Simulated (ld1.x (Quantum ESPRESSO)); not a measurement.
Pseudopotential generation for Th: PAW, PBE, non-relativistic.

Th, PAW, made with ld1.x (Quantum ESPRESSO) 7.5 (PBE, non-relativistic). Core [Rn], reference 5f0 6d2 7s2 7p0. Waves: 7s (bound): rcut 3.80, rcutus 4.50 bohr; 7s channel at 0.2 Ry: rcut 3.80, rcutus 4.50 bohr; 7p (bound, empty): rcut 3.65, rcutus 4.55 bohr; 7p channel at 0.45 Ry: rcut 3.65, rcutus 4.55 bohr; 6d (bound): rcut 3.35, rcutus 4.05 bohr; 6d channel at 0.35 Ry: rcut 3.35, rcutus 4.05 bohr; 5f (bound, empty): rcut 1.40, rcutus 1.65 bohr; 5f channel at 1.1 Ry: rcut 1.40, rcutus 1.65 bohr. Local part: all-electron potential smoothed inside 2.60 bohr (lloc = -1). Core correction: a·sin(br)/r model core, default radius (ld1.x builds one for every PAW set, though the input has nlcc=.false.). Augmentation charge: BESSEL, radius 1.55 bohr.

(1) Is a potential produced?

## Answers

(1) No. ld1.x (Quantum ESPRESSO) 7.5 stopped with "new_paw_hamiltonian: negative rho": the spherical valence density built from the smooth waves and the augmentation charge turned negative at some radius.

Timing: the run behind this lasted 0.31 s of wall time on one thread (processor not recorded).
